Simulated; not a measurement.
Reactions of `C[S][Hf]([F])([F])[F]`.

Calculated with an electronic-structure code (gas phase, PBE0-D4/def2-TZVP geometries, no zero-point term in ΔE). CCSD(T)/CBS is the MP2 limit (def2-TZVPP, def2-QZVPP) plus CCSD(T) − MP2 in def2-TZVPP, frozen cores. This one scheme is used for every species. DFT in def2-TZVPP. Triplets are unrestricted, without spin–orbit coupling. def2 core potentials past Kr. For Br, Hf, I, In outer-core shells are correlated without core-valence functions, which leaves a few kJ/mol of doubt a bond. Scalar relativity is left out up to krypton. Each species was taken in one conformer, which may not be the lowest. Close contacts that the SMILES don't draw, and that count in the energies: H···Hf 2.70 Å in `C[S][Hf]([F])([F])[F]`.

```json
{"reaction": "`C[S][Hf]([F])([F])[F]` + `[AlH2][NH][AlH2]` → `[CH3][AlH][NH][AlH2]` + `[F][Hf]([F])([F])[SH]`", "PBE-D4 (kJ/mol)": "-62", "PBE0-D4 (kJ/mol)": "-63", "ωB97M-V (kJ/mol)": "-64", "CCSD(T)/CBS(def2) (kJ/mol)": "-62"}
{"reaction": "`C[S][Hf]([F])([F])[F]` + H₂S → `[F][Hf]([F])([F])[SH]` + CH₃SH", "PBE-D4 (kJ/mol)": "-4", "PBE0-D4 (kJ/mol)": "-5", "ωB97M-V (kJ/mol)": "-4", "CCSD(T)/CBS(def2) (kJ/mol)": "-2"}
{"reaction": "`C[S][Hf]([F])([F])[F]` + HBr → `[F][Hf]([F])([F])[Br]` + CH₃SH", "PBE-D4 (kJ/mol)": "-67", "PBE0-D4 (kJ/mol)": "-72", "ωB97M-V (kJ/mol)": "-74", "CCSD(T)/CBS(def2) (kJ/mol)": "-73"}
{"reaction": "`C[S][Hf]([F])([F])[F]` + H₂O → `[OH][Hf]([F])([F])[F]` + CH₃SH", "PBE-D4 (kJ/mol)": "-42", "PBE0-D4 (kJ/mol)": "-44", "ωB97M-V (kJ/mol)": "-53", "CCSD(T)/CBS(def2) (kJ/mol)": "-46"}
{"reaction": "`C[S][Hf]([F])([F])[F]` + HI → `[F][Hf]([F])([F])[I]` + CH₃SH", "PBE-D4 (kJ/mol)": "-56", "PBE0-D4 (kJ/mol)": "-61", "ωB97M-V (kJ/mol)": "-61", "CCSD(T)/CBS(def2) (kJ/mol)": "-61"}
{"reaction": "`C[S][Hf]([F])([F])[F]` → `[CH2]` (triplet) + `[F][Hf]([F])([F])[SH]`", "PBE-D4 (kJ/mol)": "427", "PBE0-D4 (kJ/mol)": "416", "ωB97M-V (kJ/mol)": "420", "CCSD(T)/CBS(def2) (kJ/mol)": "419"}
{"reaction": "`C[S][Hf]([F])([F])[F]` + `CCNC` → `CC[N](C)[Hf]([F])([F])[F]` + CH₃SH", "PBE-D4 (kJ/mol)": "20", "PBE0-D4 (kJ/mol)": "22", "ωB97M-V (kJ/mol)": "19", "CCSD(T)/CBS(def2) (kJ/mol)": "17"}
{"reaction": "`C[S][Hf]([F])([F])[F]` + `OCC(F)(F)F` → `FC(F)(F)C[O][Hf]([F])([F])[F]` + CH₃SH", "PBE-D4 (kJ/mol)": "-45", "PBE0-D4 (kJ/mol)": "-46", "ωB97M-V (kJ/mol)": "-53", "CCSD(T)/CBS(def2) (kJ/mol)": "-51"}
{"reaction": "`C[S][Hf]([F])([F])[F]` + `[NH2][InH][NH2]` → `[CH3][In]([NH2])[NH2]` + `[F][Hf]([F])([F])[SH]`", "PBE-D4 (kJ/mol)": "-36", "PBE0-D4 (kJ/mol)": "-37", "ωB97M-V (kJ/mol)": "-38", "CCSD(T)/CBS(def2) (kJ/mol)": "-44"}
```

Largest T1 diagnostic: 0.016, for `[F][Hf]([F])([F])[SH]`.

Wall times of runs on species here (2 to 16 atoms): PBE-D4/def2-TZVPP single point (19 runs), 0.2 to 4.5 s each on 2 to 4 threads, plus one NVIDIA H100 GPU for 2 of the runs; wB97M-V/def2-TZVPP single point (19 runs), 0.55 to 20 s each on 2 to 4 threads, plus one NVIDIA H100 GPU for 2 of the runs; MP2/def2-QZVPP single point (13 runs), 4.6 to 35 s each on 2 to 4 threads, plus one NVIDIA H100 GPU for 3 of the runs; PBE0-D4/def2-TZVP vibrational analysis (18 runs), 0.8 s to 3.9 min each on 2 to 4 threads, plus one NVIDIA H100 GPU for 2 of the runs. They ran on various AMD EPYC, Arm Neoverse and Intel Xeon processors (where recorded). Some hosts and some GPUs were shared with other jobs. The program was a development build.
